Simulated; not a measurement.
`N[SiH2]OC=O` → `O=CO` + `N[SiH]`  (silylene formation by 1,1-elimination)

Calculated with an electronic-structure code (gas phase, PBE0-D4/def2-TZVP geometries, no zero-point term in ΔE). CCSD(T)/CBS is the MP2 limit (def2-TZVPP, def2-QZVPP) plus CCSD(T) − MP2 in def2-TZVPP, frozen cores. This one scheme is used for every species. DFT in def2-TZVPP. B3LYP here is the variant with VWN-RPA as its local correlation; programs differ in this. Each species was taken in one conformer, which may not be the lowest.

| level | ΔE (kJ/mol) | difference from CCSD(T)/CBS |
| --- | --- | --- |
| PBE-D4 | 234.9 | -21.6 |
| PBE0-D4 | 252.7 | -3.8 |
| B3LYP-D4 | 246.6 | -9.9 |
| ωB97M-V | 248.5 | -8.0 |
| PBE | 227.0 | -29.5 |
| r2SCAN | 262.2 | 5.7 |
| PBE0 | 245.9 | -10.6 |
| B3LYP | 234.1 | -22.4 |
| HF/def2-TZVPP | 259.3 | 2.8 |
| MP2/def2-TZVPP | 267.4 | 10.9 |
| CCSD(T)/def2-TZVPP | 250.1 | -6.4 |
| HF/def2-QZVPP | 261.2 | 4.7 |
| MP2/def2-QZVPP | 271.7 | 15.2 |
| SCS-MP2/def2-QZVPP | 264.7 | 8.2 |
| HF/CBS(def2) | 261.5 | 5.0 |
| MP2/CBS(def2) | 273.8 | 17.3 |
| CCSD(T)/CBS | 256.5 | 0 |

Largest T1 diagnostic among the species: 0.016.

From PBE to PBE0 (25 % exact exchange), in def2-TZVPP and without D4, ΔE moves by +18.9 kJ/mol. The D4 term adds +12.5 kJ/mol with B3LYP and +6.8 kJ/mol with PBE0; it sums over pairs of atoms, weighted by their polarisabilities, and B3LYP, whose exchange is more repulsive, gets the larger term.

CCSD(T)/CBS has its own doubt, a few kJ/mol and more with outer-core shells, so smaller differences from it don't rank the levels.

Wall times of runs on species here (5 to 10 atoms): PBE-D4/def2-TZVPP single point (3 runs), 1 to 1.4 s each on 2 to 4 threads; B97M-V/def2-TZVPP single point (2 runs), 2.2 to 3.7 s each on 2 threads; PBE0-D4/def2-TZVP relaxation (3 runs), 7 to 14 s each on 2 to 4 threads; CCSD(T)/def2-QZVPP single point (2 runs), 30 s to 8 min each on 2 threads. They ran on various AMD EPYC and Intel Xeon processors. The hosts were shared, so the times are rough. The program was a development build.
